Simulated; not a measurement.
Results of a calculation; reference values are marked as such.
Question: Fr3+, 84 electrons, occupied as [Hg] 6p4. Level of theory: Dirac Kohn-Sham, exchange-only PBE, spin-unpolarised, spherical densities, finite nucleus; open shells fill j = l - 1/2 first; Fermi nuclear charge, rms radius 5.6951 fm (a radial shooting solver on a logarithmic mesh with Libxc functionals). Some entries of the table are withheld. Estimate them.

orbital,occ.,eigenvalue (eV),<1/r> (bohr^-1),<r^2> (bohr^2)
1s1/2,2,-101128.7,111.3,0.0003058
2s1/2,2,-18504.87,27.82,0.004546
2p1/2,2,-17823.66,27.79,0.003165
2p3/2,4,-14914.76,21.36,0.004337
3s1/2,2,-4583.227,10.17,0.02940
3p1/2,2,-4271.407,10.09,(1)
3p3/2,4,-3611.388,8.398,(2)
3d3/2,4,-3102.965,8.301,0.02477
3d5/2,6,-2965.393,7.941,0.02644
4s1/2,2,-1127.991,4.345,0.1385
4p1/2,2,-989.5316,4.237,0.1392
4p3/2,4,-822.5459,3.654,0.1684
4d3/2,4,-597.9530,3.467,0.1710
4d5/2,6,-566.8783,3.341,0.1807
4f5/2,6,-273.2520,3.044,0.1839
4f7/2,8,-265.6312,2.996,0.1891
5s1/2,2,-246.4326,1.874,(3)
5p1/2,2,-195.5053,1.759,0.6998
5p3/2,4,-159.6775,1.546,0.8535
5d3/2,4,-85.9894,1.303,1.172
5d5/2,6,-80.9968,1.257,1.247
6s1/2,2,-52.7661,0.7634,3.295
6p1/2,2,-39.3115,0.6679,4.230
6p3/2,2,-33.9237,0.5908,5.238

Answer: 
(1) 3p1/2 <r^2> (bohr^2): 0.02654
(2) 3p3/2 <r^2> (bohr^2): 0.03276
(3) 5s1/2 <r^2> (bohr^2): 0.6303

Timing: the run behind this needed 0.18 s on one thread (processor not recorded).
